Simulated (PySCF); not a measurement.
**Nuclear repulsion and electron count by hand**

System: CH3O (SMILES C[O]), doublet, geometry from GFN2-xTB. Level: BLYP/STO-3G (PySCF). Sums are taken with unrounded values, so a last digit can differ.

Coordinates (Å):

```
atom         x         y         z
----  --------  --------  --------
C1     0.00738  -0.54258  -0.03552
O2    -0.02400   0.76721   0.02617
H3     1.05650  -0.91275   0.04462
H4    -0.43522  -0.98812   0.88628
H5    -0.47356  -0.98133  -0.92719
```

Work out the nuclear repulsion energy and the numbers of alpha and beta electrons.

In atomic units each pair adds Z_i Z_j / r_ij, with r in bohr (1 bohr = 0.529177 Å).
| pair | r (Å) | r (bohr) | Z_i Z_j | term (Eh) |
|---|---|---|---|---|
| C1-O2 | 1.3116 | 2.4786 | 48 | 19.3658 |
| C1-H3 | 1.1154 | 2.1078 | 6 | 2.8466 |
| C1-H4 | 1.1154 | 2.1078 | 6 | 2.8466 |
| C1-H5 | 1.1040 | 2.0863 | 6 | 2.8759 |
| O2-H3 | 1.9975 | 3.7748 | 8 | 2.1193 |
| O2-H4 | 1.9975 | 3.7748 | 8 | 2.1193 |
| O2-H5 | 2.0417 | 3.8582 | 8 | 2.0735 |
| H3-H4 | 1.7144 | 3.2398 | 1 | 0.3087 |
| H3-H5 | 1.8139 | 3.4278 | 1 | 0.2917 |
| H4-H5 | 1.8139 | 3.4278 | 1 | 0.2917 |
The sum is 35.1391 Eh; PySCF gives 35.1391 Eh. The atomic numbers add up to 17, so at charge +0 there are 17 electrons; multiplicity 2 means 1 unpaired, so 9 alpha and 8 beta.
